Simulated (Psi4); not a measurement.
H3S, charge +1, singlet, geometry from GFN2-xTB.

Here is a job for Psi4.
```
memory 2 GB

molecule {
1 1
  S     0.10558214   -0.00190789    0.04613646
  H    -0.31822157    0.99705449   -0.76565970
  H    -0.35082551   -0.98045104   -0.77282250
  H    -1.02026722    0.01392277    0.80029891
}

set basis def2-tzvp

energy('svwn')
print_variables()
```

Question: Estimate the total energy that SVWN/def2-TZVP (Psi4) returns for this input.

Answer: -398.6409 Eh

Question: What is the computed nuclear repulsion energy (SVWN/def2-TZVP)?

Answer: 19.5458 Eh

Question: Give the number of basis functions at the level SVWN/def2-TZVP.

Answer: 55
